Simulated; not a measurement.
The structure below was handed to an optimiser as a first guess. MoH5, start shape: pentagonal planar.

```xyz
6

Mo     0.0000     0.0000     0.0000
H      1.9003     0.0000     0.0000
H      0.5872     1.8073     0.0000
H     -1.5374     1.1170     0.0000
H     -1.5374    -1.1170     0.0000
H      0.5872    -1.8073     0.0000
```
Charge 0, spin multiplicity 2.

Question: Where does a relaxation with MP2/def2-TZVP with def2 ECPs, unrestricted, no frozen orbitals take it?

Answer: After 23 energy evaluations the energy has fallen by 381.0 kJ/mol and it rearranges, giving an irregular, puckered centre with three hydride ligands; an H2 unit (H3–H4 0.80 Å) sits side-on at Mo1. Against the intended bonding: Newly counted as bonds: H3–H4 (2.23 → 0.80 Å). The end point (C1): minimum.

Final geometry:
Distances (Å): Mo1–H2 1.673, Mo1–H3 1.956, Mo1–H4 1.932, Mo1–H5 1.645, Mo1–H6 1.627, H3–H4 0.802; angles (°): H2–Mo1–H3 157.3, H2–Mo1–H4 157.4, H2–Mo1–H5 112.3, H2–Mo1–H6 58.1, H3–Mo1–H4 23.8, H3–Mo1–H5 90.1, H3–Mo1–H6 141.8, H4–Mo1–H5 75.5, H4–Mo1–H6 137.2, H5–Mo1–H6 62.7, Mo1–H3–H4 76.4, Mo1–H4–H3 79.8.

Another start of this set ends 114.1 kJ/mol lower at this level (five-coordinate with largest angles of 116° and 114°; Cs). The run left the plane of its flat start without a push: numerical noise or an electronic solution of lower symmetry broke it. <S²> of the reference determinant is 1.67 against 0.75 for a pure state, so the energy is that of a mixture of spin states. Spin–orbit coupling is left out, which matters for heavy atoms. The multiplicity was held at 2; other spin states were not compared, and one may lie lower. Bonds are judged by distance (1.2 times the sum of covalent radii, 1.32 for bridging hydrogen, 1.5 where pieces are held stiffly; atoms across a flat four-ring of two O, N, S or halogen bridges, and doubly bridged s-block atoms, are not joined).
